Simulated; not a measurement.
Values are calculated unless marked as measured or tabulated.
Neutral flerovium inside a hard spherical wall (all orbitals vanish at R), configuration held at [Rn] 5f14 6d10 7s2 7p2 and not refilled when levels cross. Level of theory: scalar-relativistic Kohn-Sham, LDA (Slater exchange, Perdew-Wang correlation), spin-polarised, spherical densities, point nucleus; open shells are filled with parallel spins first (spin-orbit coupling, left out, can overturn this in heavy ions) (a radial shooting solver on a logarithmic mesh with Libxc functionals). Eigenvalues in eV for spin up, with the zero of energy where the potential of the charges vanishes at infinity; a dash marks a level that is unbound or too diffuse for the functional's potential to be trusted. A positive occupied level is held by the wall or, in an anion where self-interaction has pushed it up, behind a barrier. The pressure on the wall is -dE/dV.

| R (bohr) | E (hartree) | kinetic (hartree) | e(6p) | e(6d) | e(7s) | e(7p) | e(7d, empty) | e(6f, empty) | pressure (GPa) |
|---|---|---|---|---|---|---|---|---|---|
| free | -49411.5171 | 68150.377 | -77.581 | -17.248 | -16.222 | -3.767 | - | - | 0 |
| 20 | -49411.5171 | 68150.378 | -77.581 | -17.248 | -16.222 | -3.767 | 0.558 | 1.401 | < 0.0001 |
| 8 | -49411.5091 | 68150.431 | -77.185 | -16.864 | -15.875 | -3.408 | 3.108 | 6.371 | 0.291 |
| 6 | -49411.4565 | 68150.700 | -76.030 | -15.769 | -14.911 | -2.038 | 7.324 | 10.866 | 4.13 |
| 3.5 | -49410.1057 | 68157.330 | -66.221 | -6.785 | -5.454 | 14.690 | 40.284 | 31.528 | 430 |
| 3 | -49408.2116 | 68166.036 | -58.285 | 0.965 | 4.393 | 31.053 | 66.418 | 45.151 | 1550 |
| 1.5 | -49307.6991 | 68540.227 | 92.208 | 192.38 | 328.03 | 461.85 | 585.09 | 310.96 | 327000 |

Cost: 7 timed runs behind this needed 0.39 to 0.51 s of wall time each (median 0.45 s), on one thread (processor not recorded).
